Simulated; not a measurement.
`C#CB(C)F` + `C[SeH]` → `C[Se]B(C)F` + `C#C` at 298.15 K and 1 bar (ligand exchange at a B–C bond).

Computed with an electronic-structure code on PBE0-D4/def2-TZVP structures; ΔE is electronic, products minus reactants. CCSD(T)/CBS adds triple-zeta CCSD(T) − MP2 to the extrapolated MP2 energy (def2 sets, frozen cores). This one scheme is used for every species. For Se outer-core shells are correlated without core-valence functions, which leaves a few kJ/mol of doubt a bond. Scalar relativity is left out up to krypton. One conformer a species, not always the lowest.

| species | CCSD(T)/CBS energy (Eh) | H − E (kJ/mol) | S (J/(mol·K)) |
| --- | --- | --- | --- |
| `C#CB(C)F` | -241.16581 | 182.1 | 329.1 |
| `C[SeH]` | -2441.15625 | 129.5 | 267.5 |
| `C[Se]B(C)F` | -2605.10413 | 236.2 | 369.8 |
| `C#C` | -77.22717 | 80.8 | 200.2 |

H − E and S are ideal-gas, rigid-rotor, harmonic terms from PBE0-D4/def2-TZVP, for one conformer and one mirror image of each species. 1 Eh = 2625.50 kJ/mol, R = 8.31446 J/(mol·K).

**Question.** By hand: ΔE, ΔH, ΔS and ΔG.

**Answer.** ΔE = (-2605.10413) + (-77.22717) − (-241.16581) − (-2441.15625) = -0.00924 Eh = -24.3 kJ/mol. Δ(H − E) = 236.2 + 80.8 − 182.1 − 129.5 = 5.4, so ΔH = -18.9 kJ/mol. ΔS = 369.8 + 200.2 − 329.1 − 267.5 = -26.6 J/(mol·K). ΔG = -18.9 − 298.15 × (-26.6)/1000 = -11.0 kJ/mol.

**Question.** By hand: the equilibrium constant, and the temperature at which ΔG would vanish if ΔH and ΔS stayed fixed.

**Answer.** log₁₀ K = −ΔG/(RT ln 10) = 1.9. ΔG = 0 at ΔH/ΔS = 711 K.

TΔS isn't small against ΔH here. A doubt of 5 kJ/mol in ΔE shifts log₁₀ K by 0.9 here. Other conformers and mirror images would add mixing entropy, several J/(mol·K) or more a flexible species. Modes under 60 cm⁻¹, often nearly free rotors, make the harmonic entropy too high. These are equilibria of isolated gas molecules and say nothing of rates. Largest T1 diagnostic: 0.013 (customary marks: 0.02 for closed shells, 0.045 for open ones).

Wall times of runs on species here (4 to 11 atoms): PBE0-D4/def2-TZVP relaxation (4 runs), 2.4 to 76 s each; PBE0-D4/def2-TZVP vibrational analysis (4 runs), 6 s to 5.4 min each. They ran on 2 to 4 threads (processor not recorded). The program was a development build.
